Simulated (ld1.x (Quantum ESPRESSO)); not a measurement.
## PW91 TM dataset for tin (Sn), scalar-relativistic all-electron reference.

The input file (ld1.x (Quantum ESPRESSO) 7.5):

```
&input
   title='Sn', zed=50., rel=1, dft='PW91', iswitch=3,
   config='[Kr] 4d10 5s2 5p2',
   nld=3, rlderiv=1.75, eminld=-9.0, emaxld=5.0, deld=0.04
 /
 &inputp
   pseudotype=2, tm=.true., lloc=0,
   nlcc=.true.,
   file_pseudopw='Sn.UPF', file_wfcaegen='ae.wfc', file_wfcncgen='nc.wfc', file_beta='beta', file_chi='chi'
 /
3
4P  2  1   6.00   0.00  1.20  1.20  0.0
4D  3  2  10.00   0.00  0.90  0.90  0.0
5S  1  0   2.00   0.00  1.60  1.60  0.0
 &test
   configts(1)='4p6 4d10 5s2 5p2'
 /
```

Command:

```bash
ld1.x < Sn.in > Sn.out
```

The program printed (shortened: banner, matrices, multipoles, cross overlaps and the repeated all-electron block are left out):

```
Program LD1 v.7.5
     --------------------------- All-electron run ----------------------------

     Sn
     scalar relativistic calculation

     atomic number is 50.00
     dft =PW91   lsd =0 sic =0 latt =0  beta=0.20 tr2=1.0E-14
     Exchange-correlation= PW91
                           (   1   4   2   2   0   0   0)
     mesh =1243 r(mesh) = 100.78374 a.u. xmin = -7.00 dx = 0.01250
     1 Ry =  13.60569312 eV, c = 137.03599908

     n l     nl                  e(Ry)          e(Ha)          e(eV)
     1 0     1S 1( 2.00)     -2132.7702     -1066.3851    -29017.8162
     2 0     2S 1( 2.00)      -321.9786      -160.9893     -4380.7422
     2 1     2P 1( 6.00)      -289.0622      -144.5311     -3932.8920
     3 0     3S 1( 2.00)       -62.1303       -31.0652      -845.3265
     3 1     3P 1( 6.00)       -51.3742       -25.6871      -698.9811
     4 0     4S 1( 2.00)        -9.8457        -4.9228      -133.9570
     4 1     4P 1( 6.00)        -6.5951        -3.2975       -89.7306
     3 2     3D 1(10.00)       -34.8094       -17.4047      -473.6054
     4 2     4D 1(10.00)        -1.9018        -0.9509       -25.8756
     5 0     5S 1( 2.00)        -0.7808        -0.3904       -10.6229
     5 1     5P 1( 2.00)        -0.2749        -0.1375        -3.7404

     final scf error:  6.5E-15 reached in  35 iterations

     Etot =  -12356.227123 Ry,   -6178.113561 Ha, -168115.034391 eV

     Ekin =   12900.913784 Ry,    6450.456892 Ha,  175525.873953 eV
     Encl =  -29877.830189 Ry,  -14938.915094 Ha, -406508.588728 eV
     Eh   =    4952.058505 Ry,    2476.029252 Ha,   67376.188346 eV
     Exc  =    -331.369223 Ry,    -165.684612 Ha,   -4508.507962 eV

     normalization and overlap integrals

     s(1S/1S) =  1.000000  <r> =   0.0291  <r2> =    0.0011  r(max) =   0.0188
     s(2S/2S) =  1.000000  <r> =   0.1255  <r2> =    0.0186  r(max) =   0.1054
     s(2P/2P) =  1.000000  <r> =   0.1096  <r2> =    0.0147  r(max) =   0.0853
     s(3S/3S) =  1.000000  <r> =   0.3394  <r2> =    0.1317  r(max) =   0.3090
     s(3P/3P) =  1.000000  <r> =   0.3377  <r2> =    0.1324  r(max) =   0.3013
     s(4S/4S) =  1.000000  <r> =   0.8184  <r2> =    0.7579  r(max) =   0.7412
     s(4P/4P) =  1.000000  <r> =   0.8857  <r2> =    0.8967  r(max) =   0.7890
     s(3D/3D) =  1.000000  <r> =   0.3146  <r2> =    0.1175  r(max) =   0.2498
     s(4D/4D) =  1.000000  <r> =   1.0993  <r2> =    1.4391  r(max) =   0.8829
     s(5S/5S) =  1.000000  <r> =   2.3924  <r2> =    6.5435  r(max) =   2.0147
     s(5P/5P) =  1.000000  <r> =   3.2447  <r2> =   12.3817  r(max) =   2.5548

     ------------------------ End of All-electron run ------------------------

     --------------------- Generating NC pseudopotential ---------------------

      Generating local pot.: lloc=0, matching radius rcloc =   1.6000

      Computing core charge for nlcc:

       r > 0.55 : true rho core
       r < 0.55 : rho core = a sin(br)/r    a=  48.66  b=   4.79

      Integrated core pseudo-charge :  10.73

      Wfc   4P  rcut= 1.207  Using Troullier-Martins method

      Wfc   4D  rcut= 0.894  Using Troullier-Martins method

     ------------------- End of pseudopotential generation -------------------

     Computing logarithmic derivative in   1.74499

       Warning: n=2, l=1 expected 0 nodes, found 1
       Setting wfc to zero for this iteration
       (This warning will only be printed once per wavefunction)

     Computing logarithmic derivative in   1.74499
     Computing the partial wave expansion
       no projector for channel:   0
     R is outside the sphere for l=    1 j= 0.00
     R is outside the sphere for l=    2 j= 0.00

     ---------------------- Testing the pseudopotential ----------------------

     Sn
     scalar relativistic calculation

     atomic number is 50.00   valence charge is 20.00
     dft =PW91   lsd =0 sic =0 latt =0  beta=0.20 tr2=1.0E-14
     mesh =1243 r(mesh) = 100.78374 xmin = -7.00 dx = 0.01250

     n l     nl             e AE (Ry)        e PS (Ry)    De AE-PS (Ry)
     2 1     4P   1( 6.00)       -6.59507       -6.59511        0.00003
     3 2     4D   1(10.00)       -1.90182       -1.90171       -0.00011
     1 0     5S   1( 2.00)       -0.78077       -0.78077       -0.00000
     3 1     5P   1( 2.00)       -0.27491       -0.19024       -0.08467  !

     eps = 7.4E-15  iter = 21

     Etot =  -12356.227123 Ry,   -6178.113561 Ha, -168115.034391 eV
     Etotps =  -359.484947 Ry,    -179.742473 Ha,   -4891.041870 eV

     Ekin =     146.004927 Ry,      73.002464 Ha,    1986.498233 eV
     Encl =    -511.424025 Ry,    -255.712013 Ha,   -6958.278344 eV
     Ehrt =     280.251220 Ry,     140.125610 Ha,    3813.012102 eV
     Ecxc =     -61.953990 Ry,     -30.976995 Ha,    -842.926970 eV
     (Ecc =     -25.566256 Ry,     -12.783128 Ha,    -347.846636 eV)
     Epseu=    -212.363080 Ry,    -106.181540 Ha,   -2889.346891 eV

     ---------------------- End of pseudopotential test ----------------------
```

The potential misses its own reference levels by up to 1.2 eV, so it is not fit for use. ld1.x takes every shell without a wave as core, so the model core holds the 5p electrons as well and exchange and correlation see them twice. This cancels in the reference configuration, but the file is broken for other ones, and its errors say nothing about a proper core correction.

Generation and configuration tests took about 4.3 s on one core of a shared server CPU.

Transferability test of the new file with ld1.x, input:

```
&input
   title='Sn', zed=50., rel=1, dft='PW91', iswitch=2,
   config='[Kr] 4d10 5s2 5p2'
 /
 &test
   file_pseudo='Sn.UPF', nconf=8,
   configts(1)='4p6 4d10 5s2 5p2',
   configts(2)='4p6 4d10 5s2 5p1',
   configts(3)='4p6 4d10 5s2 5p0',
   configts(4)='4p6 4d10 5s1 5p0',
   configts(5)='4p6 4d10 5s1 5p3',
   configts(6)='4p6 4d10 5s2 5p2.3',
   configts(7)='4p6 4d9 5s2 5p2',
   configts(8)='4p5 4d10 5s2 5p2'
 /
```

```bash
ld1.x < Sn.test.in > Sn.test.out
```

Pseudopotential blocks of its output, shortened (energy terms left out; the distinct warnings before each block abridged to one line each):

```
     Warning: n=2, l=1 expected 0 nodes, found 1
     ---------------------- Testing the pseudopotential ----------------------

     n l     nl             e AE (Ry)        e PS (Ry)    De AE-PS (Ry)
     2 1     4P   1( 6.00)       -6.59507       -6.59511        0.00003
     3 2     4D   1(10.00)       -1.90182       -1.90171       -0.00011
     1 0     5S   1( 2.00)       -0.78077       -0.78077       -0.00000
     3 1     5P   1( 2.00)       -0.27491       -0.19024       -0.08467  !

     eps = 9.8E-15  iter = 21

     Etot =  -12356.227123 Ry,   -6178.113561 Ha, -168115.034391 eV
     Etotps =  -359.484947 Ry,    -179.742473 Ha,   -4891.041870 eV

     ---------------------- End of pseudopotential test ----------------------

          ---------------------- Testing the pseudopotential ----------------------

     n l     nl             e AE (Ry)        e PS (Ry)    De AE-PS (Ry)
     2 1     4P   1( 6.00)       -7.18409       -7.10190       -0.08218  !
     3 2     4D   1(10.00)       -2.48908       -2.40848       -0.08060  !
     1 0     5S   1( 2.00)       -1.31618       -1.26252       -0.05366  !
     3 1     5P   1( 1.00)       -0.75879       -0.61223       -0.14656  !

     eps = 6.6E-15  iter = 14

     Etot =  -12355.717617 Ry,   -6177.858809 Ha, -168108.102214 eV
     Etotps =  -359.091636 Ry,    -179.545818 Ha,   -4885.690597 eV
     dEtot_ae =       0.509506 Ry
     dEtot_ps =       0.393311 Ry,   Delta E=       0.116194 Ry

     ---------------------- End of pseudopotential test ----------------------

          ---------------------- Testing the pseudopotential ----------------------

     n l     nl             e AE (Ry)        e PS (Ry)    De AE-PS (Ry)
     2 1     4P   1( 6.00)       -7.88088       -7.71409       -0.16679  !
     3 2     4D   1(10.00)       -3.18141       -3.01993       -0.16147  !
     1 0     5S   1( 2.00)       -1.92545       -1.82878       -0.09667  !
     3 1     5P   1( 0.00)       -1.31413       -1.10869       -0.20544  !

     eps = 2.2E-15  iter = 15

     Etot =  -12354.686383 Ry,   -6177.343191 Ha, -168094.071557 eV
     Etotps =  -358.235950 Ry,    -179.117975 Ha,   -4874.048397 eV
     dEtot_ae =       1.540740 Ry
     dEtot_ps =       1.248997 Ry,   Delta E=       0.291743 Ry

     ---------------------- End of pseudopotential test ----------------------

          ---------------------- Testing the pseudopotential ----------------------

     n l     nl             e AE (Ry)        e PS (Ry)    De AE-PS (Ry)
     2 1     4P   1( 6.00)       -8.76598       -8.58289       -0.18309  !
     3 2     4D   1(10.00)       -4.05339       -3.87855       -0.17484  !
     1 0     5S   1( 1.00)       -2.64986       -2.55500       -0.09485  !
     3 1     5P   1( 0.00)       -1.97558       -1.72840       -0.24718  !

     eps = 1.3E-15  iter =  9

     Etot =  -12352.402531 Ry,   -6176.201265 Ha, -168062.998164 eV
     Etotps =  -356.047637 Ry,    -178.023818 Ha,   -4844.274885 eV
     dEtot_ae =       3.824592 Ry
     dEtot_ps =       3.437310 Ry,   Delta E=       0.387282 Ry

     ---------------------- End of pseudopotential test ----------------------

          ---------------------- Testing the pseudopotential ----------------------

     n l     nl             e AE (Ry)        e PS (Ry)    De AE-PS (Ry)
     2 1     4P   1( 6.00)       -6.70821       -6.76453        0.05633  !
     3 2     4D   1(10.00)       -2.01033       -2.06464        0.05431  !
     1 0     5S   1( 1.00)       -0.84448       -0.87504        0.03057  !
     3 1     5P   1( 3.00)       -0.32073       -0.23900       -0.08173  !

     eps = 4.7E-15  iter = 19

     Etot =  -12355.712203 Ry,   -6177.856101 Ha, -168108.028547 eV
     Etotps =  -358.871350 Ry,    -179.435675 Ha,   -4882.693461 eV
     dEtot_ae =       0.514920 Ry
     dEtot_ps =       0.613597 Ry,   Delta E=      -0.098677 Ry

     ---------------------- End of pseudopotential test ----------------------

          Warning: convergence not achieved
     Warning: n=1, l=0 expected 0 nodes, found 1
     Warning: n=3, l=1 expected 1 nodes, found 0
     Warning: n=3, l=2 expected 0 nodes, found 1
     ---------------------- Testing the pseudopotential ----------------------

     n l     nl             e AE (Ry)        e PS (Ry)    De AE-PS (Ry)
     2 1     4P   1( 6.00)       -6.44658       -0.05449       -6.39209  !
     3 2     4D   1(10.00)       -1.75345       -0.00371       -1.74974  !
     1 0     5S   1( 2.00)       -0.64130       -0.00000       -0.64130  !
     3 1     5P   1( 2.30)       -0.14942       -0.00000       -0.14942  !

     eps = 8.5E-01  iter =201

     Etot =  -12356.290471 Ry,   -6178.145236 Ha, -168115.896293 eV
     Etotps =   -32.872146 Ry,     -16.436073 Ha,    -447.248327 eV
     dEtot_ae =      -0.063349 Ry
     dEtot_ps =     326.612801 Ry,   Delta E=    -326.676150 Ry

     ---------------------- End of pseudopotential test ----------------------

          ---------------------- Testing the pseudopotential ----------------------

     n l     nl             e AE (Ry)        e PS (Ry)    De AE-PS (Ry)
     2 1     4P   1( 6.00)       -7.69774       -7.72015        0.02240  !
     3 2     4D   1( 9.00)       -2.93971       -2.95070        0.01098  !
     1 0     5S   1( 2.00)       -1.48794       -1.47143       -0.01651  !
     3 1     5P   1( 2.00)       -0.87507       -0.70881       -0.16626  !

     eps = 6.9E-15  iter = 13

     Etot =  -12353.820955 Ry,   -6176.910477 Ha, -168082.296806 eV
     Etotps =  -357.073557 Ry,    -178.536779 Ha,   -4858.233244 eV
     dEtot_ae =       2.406168 Ry
     dEtot_ps =       2.411390 Ry,   Delta E=      -0.005221 Ry

     ---------------------- End of pseudopotential test ----------------------

          ---------------------- Testing the pseudopotential ----------------------

     n l     nl             e AE (Ry)        e PS (Ry)    De AE-PS (Ry)
     2 1     4P   1( 5.00)       -7.78334       -7.82122        0.03787  !
     3 2     4D   1(10.00)       -3.00478       -3.02553        0.02075  !
     1 0     5S   1( 2.00)       -1.49576       -1.48058       -0.01518  !
     3 1     5P   1( 2.00)       -0.87823       -0.70907       -0.16916  !

     eps = 3.4E-15  iter = 13

     Etot =  -12349.056463 Ry,   -6174.528232 Ha, -168017.472595 eV
     Etotps =  -352.290905 Ry,    -176.145453 Ha,   -4793.161944 eV
     dEtot_ae =       7.170660 Ry
     dEtot_ps =       7.194042 Ry,   Delta E=      -0.023382 Ry

     ---------------------- End of pseudopotential test ----------------------
```
